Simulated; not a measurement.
I3+, configuration [Kr] 4d10 5s2 5p2 (the NIST ground configuration).

Method: Dirac Kohn-Sham, PBE, spin-unpolarised, spherical densities, finite nucleus; open shells fill j = l - 1/2 first; Fermi nuclear charge, rms radius 4.75 fm; computed with a radial shooting solver on a logarithmic mesh with Libxc functionals.

Energy parts (hartree):
part                        energy
total                  -7116.64196
kinetic                 7543.08421
electron-nucleus      -17237.57112
Hartree                 2758.46230
exchange-correlation    -180.61735

Orbitals (lengths in bohr, moments of r in powers of bohr; <r^-3> diverges for s and p1/2; r(90%) holds 90 % of the orbital's charge):
orbital  occ.  eigenvalue (hartree)      <r>  <r^-3>      <r^4>  r(90%)  small-component weight
1s1/2       2             -1212.384  0.02722       -  2.642e-06  0.0490                3.81e-02
2s1/2       2             -188.2574   0.1168       -  0.0004493   0.181                8.15e-03
2p1/2       2             -176.7101  0.09846       -  0.0002869   0.162                8.18e-03
2p3/2       4             -165.7316   0.1041    5230  0.0003443   0.169                7.76e-03
3s1/2       2             -38.93968   0.3138       -    0.01933   0.462                2.41e-03
3p1/2       2             -34.16433   0.3040       -    0.01843   0.457                2.35e-03
3p3/2       4             -32.09816   0.3155    1006    0.02122   0.473                2.24e-03
3d3/2       4             -23.68401   0.2865   160.9    0.01730   0.450                2.12e-03
3d5/2       6             -23.24953   0.2901   148.8    0.01808   0.455                2.09e-03
4s1/2       2              -7.80107   0.7396       -     0.5624    1.07                6.90e-04
4p1/2       2              -6.13386   0.7721       -     0.7020    1.13                6.28e-04
4p3/2       4              -5.73099   0.8002   196.4     0.8097    1.17                5.92e-04
4d3/2       4              -3.04847   0.9097   24.03      1.586    1.38                4.52e-04
4d5/2       6              -2.98500   0.9208   22.02      1.665    1.40                4.43e-04
5s1/2       2              -1.69740    1.832       -      20.61    2.63                1.36e-04
5p1/2       2              -1.28870    2.070       -      34.51    3.00                1.07e-04
5p3/2       0              -1.23574    2.140   25.90      39.23    3.09                1.01e-04
5d3/2       0              -0.69881    2.917   2.206      140.2    4.27                5.74e-05
5d5/2       0              -0.69301    2.941   2.044      144.6    4.31                5.68e-05
6s1/2       0              -0.63940    3.917       -      401.5    5.49                4.05e-05
4f5/2       0              -0.48063    2.559  0.6258      144.9    4.36                7.80e-05
4f7/2       0              -0.47932    2.574  0.6088      147.3    4.38                7.68e-05

The highest occupied level is 5p1/2 at -35.067 eV. For comparison, the ionisation energy in NIST's Atomic Spectra Database is 40.36 eV (measured). In exact Kohn-Sham theory the highest level is minus the ionisation energy, but local and semilocal functionals leave it too shallow, through self-interaction and a potential that decays too fast; potentials with the right tail come closer.

Beside tabulated values, note that spin-unpolarised runs miss the spin-polarisation part of the exchange energy of open shells.

The run behind this took 0.21 s on one thread (processor not recorded).
